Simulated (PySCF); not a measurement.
Vertical ionisation of several complexes

Computed with PySCF 2.14.0, PBE0, def2-SVP on the ligands and scalar-relativistic core potentials on the metal (def2; Stuttgart 1997 for actinides; CRENBL for Ra), no spin-orbit coupling, vacuum. One electron is taken off at the relaxed geometry; the lower of the one or two spin states computed is given. Charges are Mulliken's.

The compounds:

| compound | state | point group | M–first ligand (Å) |
| --- | --- | --- | --- |
| [HfBr2]2+ | singlet | C2v | 2.346 |
| [La(Cp)]2+ | singlet | C5v | 2.657 |
| [No(H2CO)]2+ | singlet | C2v | 2.226 |
| [Hg(HCN)]2+ | singlet | C∞v | 2.037 |
| [Hg(NH3)3]2+ | singlet | C3h | 2.251 |
| [Hg(PH3)]2+ | singlet | C3v | 2.464 |

Question: Order them by vertical ionisation energy, lowest first.
A. [Hg(PH3)]2+
B. [HfBr2]2+
C. [La(Cp)]2+
D. [No(H2CO)]2+
E. [Hg(HCN)]2+
F. [Hg(NH3)3]2+

Answer: C (18.70 eV), F (20.81 eV), D (21.10 eV), B (21.44 eV), A (24.32 eV), E (25.80 eV).

Question: What are the other results?

Answer: 
```tsv
compound	ionisation energy (eV)	−ε(HOMO) (eV)	state after	change of charge on M (e)	spin on M after (e)
[HfBr2]2+	21.44	19.26	doublet	0.23	-0.23
[La(Cp)]2+	18.70	16.69	doublet	0.31	0.19
[No(H2CO)]2+	21.10	18.39	doublet	0.28	0.15
[Hg(HCN)]2+	25.80	22.99	doublet	0.28	0.02
[Hg(NH3)3]2+	20.81	18.71	doublet	0.18	0.08
[Hg(PH3)]2+	24.32	21.85	doublet	0.53	0.49
```

One start shape was tried for each compound. Distances are means of the shortest metal–ligand contacts. Open shells may have lower solutions than those found. Unstable modes were found for [Hg(NH3)3]2+. Ligands: Cp cyclopentadienyl. Where the spin on M lies well between 0 and 1 the hole is shared, which such functionals overdo.

Run times: 19 timed runs behind this (inputs of 3 to 13 atoms) took 0.7 to 85 s of wall time each (median 9 s), on 2 threads of various Arm Neoverse and Intel Xeon processors. The hosts were shared with other jobs, which can slow a run.
